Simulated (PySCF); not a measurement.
C$_{3}$H$_{7}$, charge +1, singlet, geometry from GFN2-xTB (a state made from the parent by changing its charge); B3LYP/6-31G** in PySCF.

Here is a job for PySCF.
```python
from pyscf import gto, scf, dft

mol = gto.Mole()
mol.atom = '''
    C     1.24701992    0.22197963    0.19072894
    C     0.03215475   -0.27921982   -0.35640899
    C    -1.27506950    0.02159251    0.12017772
    H     1.91425546   -0.61745011    0.44033137
    H     1.12260656    0.88662236    1.04259355
    H     1.83835994    0.70493350   -0.60250462
    H     0.10928443   -0.94898519   -1.21132822
    H    -1.81431902   -0.91369587    0.33603075
    H    -1.89021454    0.40868774   -0.70680523
    H    -1.30460378    0.69377365    0.97469641
'''
mol.basis = '6-31g**'
mol.charge = 1
mol.verbose = 5
mol.build()

mf = dft.RKS(mol)
mf.xc = 'b3lyp'
mf.kernel()
```

It wrote (shortened):

```
PySCF version 2.14.0

[INPUT] verbose = 5
[INPUT] max_memory = 4000
[INPUT] num. atoms = 10
[INPUT] num. electrons = 24
[INPUT] charge = 1
[INPUT] spin (= nelec alpha-beta = 2S) = 0
[INPUT] symmetry False subgroup None
[INPUT] Mole.unit = angstrom
[INPUT] Symbol           X                Y                Z      unit          X                Y                Z       unit  Magmom
[...]
[INPUT] ---------------- BASIS SET ----------------
[INPUT] l, kappa, [nprim/nctr], expnt,             c_1 c_2 ...
[INPUT] H
[...]
                                2.8253937         0.23472695
                                0.6401217         0.81375733
[...]
[INPUT] C
[...]
                                457.36951         0.0140373
                                103.94869         0.0688426
                                29.210155         0.2321844
                                9.286663          0.4679413
                                3.163927          0.362312
[...]
                                1.8812885         -0.1608542
                                0.5442493         1.1434564
[...]
                                1.8812885         0.316424
                                0.5442493         0.7443083
[...]
nuclear repulsion = 77.2458988207749
number of shells = 39
number of NR pGTOs = 130
number of NR cGTOs = 77
basis = 6-31g**
ecp = {}

******** <class 'pyscf.dft.rks.RKS'> ********
method = RKS
initial guess = minao
damping factor = 0
level_shift factor = 0
DIIS = <class 'pyscf.scf.diis.CDIIS'>
diis_start_cycle = 1
diis_space = 8
diis_damp = 0
SCF conv_tol = 1e-09
SCF conv_tol_grad = None
SCF max_cycles = 50
direct_scf = True
direct_scf_tol = 1e-13
XC library pyscf.dft.libxc version 7.1.2
    S. Lehtola, C. Steigemann, M. J. T. Oliveira, and M. A. L. Marques,  SoftwareX 7, 1–5 (2018)
XC functionals = b3lyp
    P. J. Stephens, F. J. Devlin, C. F. Chabalowski, and M. J. Frisch,  J. Phys. Chem. 98, 11623 (1994)
radial grids:
    Treutler-Ahlrichs [JCP 102, 346 (1995); DOI:10.1063/1.469408] (M4) radial grids

becke partition: Becke, JCP 88, 2547 (1988); DOI:10.1063/1.454033
pruning grids: <function nwchem_prune>
grids dens level: 3
symmetrized grids: False
atomic radii adjust function: <function treutler_atomic_radii_adjust>
small_rho_cutoff = 0
Set gradient conv threshold to 3.16228e-05
Initial guess from minao.
atom C rad-grids = 75, ang-grids = [ 50  50  50  50  50  50  50  50  50  50  50  50  50  50  50  50  50  50
[...]
  -0.82267731  -0.73047459  -0.67458738  -0.67338409  -0.62173905
  -0.6149091   -0.60672374  -0.3508177   -0.11070326  -0.07870181
  -0.06003061  -0.05746266  -0.04913119  -0.03726375  -0.03207844
   0.05091223   0.10506057   0.25457271   0.27918219   0.27988964
   0.36259834   0.36429815   0.40060042   0.46225771   0.48949492
   0.50912041   0.55695926   0.61695762   0.6317598    0.65651488
   0.67373307   0.70854483   0.72279086   0.75763215   1.00691736
   1.06953918   1.11419933   1.12805712   1.29470697   1.39905779
   1.50163551   1.5939704    1.67531438   1.6896282    1.77443806
   1.77588442   1.78196944   1.86790774   1.87224129   1.89496997
   1.90483145   2.04659178   2.07715733   2.11517228   2.12248993
   2.23873993   2.30725123   2.41925747   2.43662225   2.49938697
   2.54930589   2.62503946   2.63541146   2.66846831   2.68407106
   2.9299055    2.9821864    3.17878238   3.19983845   3.20476016
   3.23736963   3.25125894]
nelec by numeric integration = 23.99998117563424
E1 = -303.8240102211094  E2 = 108.35906167940273  Ecoul = 126.9574081968465  Exc = -18.59834651744377
cycle= 8 E= -118.219049720932  delta_E= -4.44e-10  |g|= 5.23e-06  |ddm|= 4.17e-05
[...]
  mo_energy =
[-10.52905653 -10.41822486 -10.41819714  -1.07262139  -0.95837953
  -0.82267711  -0.73047462  -0.67458741  -0.67338376  -0.6217384
  -0.6149086   -0.60672349  -0.35081836  -0.1107032   -0.07870162
  -0.06003017  -0.05746241  -0.04913113  -0.03726336  -0.0320783
   0.05091204   0.10506065   0.25457272   0.27918225   0.27988955
   0.36259841   0.36429753   0.40060083   0.4622582    0.48949503
   0.50911993   0.55695866   0.61695818   0.63176045   0.65651488
   0.6737337    0.7085455    0.72279163   0.75763229   1.00691734
   1.06953927   1.11419972   1.12805679   1.2947076    1.39905809
   1.50163551   1.59396997   1.67531426   1.68962808   1.77443886
   1.77588525   1.78196893   1.86790837   1.87224206   1.89497087
   1.90483239   2.0465923    2.07715757   2.11517279   2.12248991
   2.2387402    2.30725097   2.41925792   2.43662284   2.49938744
   2.54930655   2.62504027   2.63541197   2.66846878   2.68407097
   2.92990637   2.98218734   3.17878334   3.19983937   3.20476
   3.23737018   3.25125963]
nelec by numeric integration = 23.99998117560709
E1 = -303.82402103447635  E2 = 108.35907249277233  Ecoul = 126.9574183843974  Exc = -18.59834589162507
Extra cycle  E= -118.219049720929  delta_E= 2.67e-12  |g|= 5.74e-06  |ddm|= 9.36e-06
converged SCF energy = -118.219049720929
```
